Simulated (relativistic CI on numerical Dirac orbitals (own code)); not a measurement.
**Pa12+: sensitivity of the levels to the model**

Base calculation: Dirac-Coulomb-Breit CI, KLI orbitals optimised for each configuration, a model potential for QED, unscaled Slater integrals.

Configurations in the expansion (outside the closed core [Kr] 4d10 4f14 5s2): 5p⁶5d¹⁰6s, 5p⁶5d¹⁰6p, 5p⁶5d¹⁰5f, 5p⁶5d¹⁰6d, 5p⁶5d⁹6s5f, 5p⁶5d¹⁰6f, 5p⁶5d⁹6s², 5p⁶5d¹⁰6g, 5p⁶5d¹⁰7s, 5p⁶5d⁹6s6p, 5p⁶5d¹⁰7p, 5p⁶5d⁹6s5g, 5p⁶5d¹⁰5g, 5p⁶5d¹⁰7d, 5p⁶5d¹⁰8s, 5p⁵5d¹⁰6s5f, 5p⁶5d⁹6s6d, 5p⁶5d¹⁰8p, 5p⁶5d¹⁰9s, 5p⁶5d⁹6s7s. Double excitations out of closed p, d and f shells are left out; levels of such configurations are missing from the list, as are those of other unlisted configurations, and high levels can miss mixing partners.

The lowest level and the first level of each name with at least 55 % of one term (blank where a level has no safe partner in the second run):

```csv
Level,Base (cm⁻¹),Shift (cm⁻¹)
5p⁶5d¹⁰6s ²S1/2,0,0
5p⁶5d¹⁰6p ²P°1/2,169863,+203
5p⁶5d¹⁰6p ²P°3/2,278625,+388
5p⁶5d¹⁰5f ²F°5/2,286259,+462
5p⁶5d¹⁰5f ²F°7/2,293576,+420
5p⁶5d⁹6s² ²D5/2,533856,+2056
5p⁶5d¹⁰6d ²D3/2,536065,+854
5p⁶5d¹⁰6d ²D5/2,555534,+1004
5p⁶5d⁹6s² ²D3/2,598444,+2588
5p⁶5d¹⁰7s ²S1/2,691971,+1384
5p⁶5d⁹6s6p ⁴F°3/2,740996,+3405
5p⁶5d¹⁰7p ²P°1/2,767907,+1240
5p⁶5d⁹6s5f ⁴P°1/2,770162,+1338
5p⁶5d⁹6s5f ⁴P°3/2,776843,+857
5p⁶5d⁹6s6p ⁴F°9/2,785856,+3621
5p⁶5d⁹6s5f ⁴P°5/2,789203,+719
5p⁶5d⁹6s5f ²P°1/2,791337,+831
5p⁶5d⁹6s5f ⁴H°13/2,793936,+643
5p⁶5d⁹6s5f ⁴H°11/2,794868,+532
5p⁶5d⁹6s6p ⁴D°7/2,799699,+3608
5p⁶5d⁹6s6p ²P°1/2,801526,+3819
5p⁶5d⁹6s5f ⁴F°9/2,809637,+588
```

At this charge transitions that keep the count of f electrons are usually good to a few per cent. Levels and lines within the n = 5 or 6 shells can be off by up to 10 % or somewhat more, and those that change n by about 2 %, since core polarisation is missing. Levels that differ in their count of f electrons can be misplaced by several ten thousand cm⁻¹, since the correlation energy of f electrons is missing or only estimated; rates across such gaps can be off by orders of magnitude.

One thing was changed in a second run, which moved the levels as shown. Which?
A. one mean potential for all configurations
B. Breit term removed
C. non-relativistic limit
D. QED terms removed
E. configuration mixing switched off

A. One mean potential for all configurations. One potential for all configurations removes the relaxation of the orbitals, which moves whole configurations and changes the integrals a little.

LS names give the leading component of a level, which can be under half, so a name can repeat, a term be missing and a line seem to break the LS rules.

Timing: of two timed runs behind this, the shorter needed 0.56 s of wall time and the longer 1.9 s, on one thread of Intel Xeon Platinum 8559C (Emerald Rapids). The hosts were shared with other jobs, which can slow a run.
